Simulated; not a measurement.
The radon ion Rn2+, configuration [Hg] 6p4. Calculated with a radial shooting solver on a logarithmic mesh with Libxc functionals: scalar-relativistic Kohn-Sham, Slater X-alpha with alpha = 0.655, spin-unpolarised, spherical densities, point nucleus.

Normalised radial functions P(r) = r R(r), r in bohr:

r,5d,6p
0.001436,0.0000,0.0025
0.001946,0.0001,0.0040
0.002616,0.0002,0.0065
0.003517,0.0005,0.0103
0.004767,0.0010,0.0166
0.006409,0.0022,0.0259
0.008686,0.0049,0.0401
0.01168,0.0105,0.0593
0.0157,0.0218,0.0834
0.02128,0.0447,0.1099
0.02861,0.0854,0.1278
0.03877,0.1549,0.1210
0.05213,0.2512,0.0705
0.07008,0.3552,-0.0283
0.09498,0.4059,-0.1418
0.1277,0.3039,-0.1755
0.1731,-0.0135,-0.0506
0.2327,-0.4117,0.1663
0.3128,-0.5861,0.2511
0.424,-0.2637,0.0324
0.57,0.4142,-0.3019
0.7725,0.9944,-0.3622
1.039,1.0768,0.0037
1.396,0.7571,0.5077
1.893,0.3538,0.7722
2.544,0.1107,0.6647
3.448,0.0197,0.3635
4.636,0.0019,0.1249
6.233,0.0001,0.0240

5d: eigenvalue -64.163 eV, 2 radial nodes at r = 0.171, 0.480 bohr, <r> = 1.08 bohr, 90 % of the charge inside 1.59 bohr. 6p: eigenvalue -23.718 eV, 4 radial nodes at r = 0.0651, 0.186, 0.436, 1.04 bohr, <r> = 2.26 bohr, 90 % of the charge inside 3.28 bohr.

Run time: the calculation behind this took 0.22 s on one thread (processor not recorded).
